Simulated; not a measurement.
Consider the ligand exchange at a P–N bond: `PN1C[SiH2]1` + `PBS` → `PBSP` + `C1N[SiH2]1`.

Gas-phase electronic energies from the program, PBE0-D4/def2-TZVP geometries. CBS: MP2 limit from def2 TZ/QZ plus the TZ coupled-cluster correction, frozen cores. DFT in def2-TZVPP. Each species was taken in one conformer, which may not be the lowest.

Q: Is it downhill or uphill in electronic energy at CCSD(T)/CBS, and by how much? (Best estimate.)

A: The calculation gave: Downhill: ΔE = -0.08 eV.

Q: What do these levels give: revPBE-D4, r2SCAN-D4, revPBE, BLYP, r2SCAN, RPA@PBE/def2-TZVPP, HF/def2-TZVPP, SCS-MP2/def2-TZVPP, CCSD/def2-TZVPP, HF/CBS(def2), MP2/CBS(def2), CCSD/CBS(def2)? (Estimate.)

A: Computed: revPBE-D4 -0.15, r2SCAN-D4 -0.11, revPBE -0.19, BLYP -0.10, r2SCAN -0.12, RPA@PBE/def2-TZVPP -0.03, HF/def2-TZVPP 0.08, SCS-MP2/def2-TZVPP -0.01, CCSD/def2-TZVPP -0.02, HF/CBS(def2) 0.09, MP2/CBS(def2) -0.08, CCSD/CBS(def2) -0.05 eV.

Largest T1 diagnostic among the species: 0.016.

From PBE to PBE0 (25 % exact exchange), in def2-TZVPP and without D4, ΔE moves by +0.05 eV. At CCSD(T), def2-SVP lies +0.14 eV from the extrapolated value and def2-TZVPP +0.04 eV.

Wall-clock times of runs on species here (7 to 10 atoms): revPBE-D4/def2-TZVPP single point (4 runs), 1.6 to 4.6 s each; PBE0-D4/def2-TZVP vibrational analysis (4 runs), 72 s to 3.3 min each. They ran on 2 threads of various Arm Neoverse and Intel Xeon processors. The hosts were shared with other jobs. The program was a development build.
